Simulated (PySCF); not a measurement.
Two-photon absorption: 3-chlorobenzylamine (SMILES NCc1cccc(Cl)c1)

Geometry (Å), atoms numbered from 1 in this order:
```xyz
17

N    -2.3946   -0.3882    0.5776
C    -1.4762   -0.3956   -0.5475
C    -0.0118   -0.3140   -0.1777
C     0.6244    0.9233   -0.0266
C     1.9517    0.9954    0.3902
C     2.6712   -0.1656    0.6639
C     2.0391   -1.3982    0.5095
Cl    2.9190   -2.8567    0.8350
C     0.7125   -1.4794    0.0924
H    -2.1865   -1.1688    1.1986
H    -2.2496    0.4517    1.1360
H    -1.7300    0.4484   -1.2094
H    -1.6539   -1.3108   -1.1353
H     0.0721    1.8417   -0.2448
H     2.4391    1.9672    0.5002
H     3.7120   -0.1256    0.9884
H     0.2477   -2.4612   -0.0261
```

Theory: PySCF, TDDFT CAM-B3LYP/aug-cc-pVDZ excited states, vertical, gas phase. Geometry: PBE0-D3(BJ)/def2-SVP.

Singlets 7 and 8 lie within 0.01 eV of each other, so their separate moments and overlaps can depend on how they mix.

Task: Give the one- and two-photon strengths of the lowest singlets.

Result: δ for parallel linear polarisation; σ at the peak of a Lorentzian of half width 0.1 eV, single beam; Ω is circular over linear.
```csv
state,E (eV),f,photon λ (nm),δ (au),σ (GM),Ω,main
S1,5.20,0.004,477,4.03,0.04,1.49,"HOMO→LUMO+1 0.47, HOMO−1→LUMO+2 0.18"
S2,5.74,0.056,432,46.5,0.56,0.16,"HOMO→LUMO 0.32, HOMO→LUMO+2 0.31"
S3,5.91,0.094,420,69.8,0.89,0.90,"HOMO→LUMO 0.16, HOMO−1→LUMO 0.14"
S4,6.22,0.116,398,177,2.51,1.03,"HOMO→LUMO+1 0.25, HOMO−1→LUMO+2 0.14"
S5,6.31,0.082,393,1.93,0.03,0.55,"HOMO−1→LUMO+1 0.47, HOMO→LUMO+2 0.28"
S6,6.35,0.054,390,78.6,1.16,1.06,"HOMO−1→LUMO+2 0.23, HOMO→LUMO 0.16"
```

Among these, the strongest one-photon state is S4, the strongest two-photon state S4, with a dipole change of 4.6 D (relaxed, norm of the difference vector).

Timing: the PySCF run behind this (17 atoms in its input) took 1.7 min of wall time on one thread of Arm Neoverse V1. The host was shared, so the time is rough.
